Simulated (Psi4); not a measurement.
Intermolecular potential of F2 ··· F2 (SMILES FF and FF), singlet. Monomers: optimised at B3LYP-D3(BJ) (def2-TZVP), held rigid. Orientation: lowest of the rigid-body minima from ten starts at GFN2-xTB. Only R, the distance of the centres of mass, is varied, so the lowest point isn't the relaxed dimer.

- SAPT0/jun-cc-pVDZ, frozen core (Psi4)
- MP2/aug-cc-pVTZ = DF-MP2/aug-cc-pVTZ, frozen core, counterpoise-corrected in Psi4
- BLYP/def2-TZVP, counterpoise-corrected (Psi4)
- PBE/def2-TZVP, counterpoise-corrected (Psi4)
- wB97X-D/def2-TZVP, counterpoise-corrected (Psi4)
- CCSD(T)/aug-cc-pVDZ = DF-CCSD(T)/aug-cc-pVDZ, frozen core, counterpoise-corrected (Psi4)

Cost and agreement with CCSD(T)/aug-cc-pVDZ over the 12 points of the scan, with CCSD(T)/aug-cc-pVDZ as yardstick. Costs are rough ratios of core time within Psi4 on shared cores, each with its mean field (Kohn-Sham runs search longer for lower solutions than correlated ones do); the miss is the largest difference from CCSD(T) of the interaction energy, in kcal/mol.

```csv
level,relative cost,largest difference
SAPT0/jun-cc-pVDZ,1,0.47
MP2/aug-cc-pVTZ,3,0.27
BLYP/def2-TZVP,3,0.74
PBE/def2-TZVP,4,0.07
wB97X-D/def2-TZVP,5,1.22
```

Costs within a factor of two of each other count as equal.
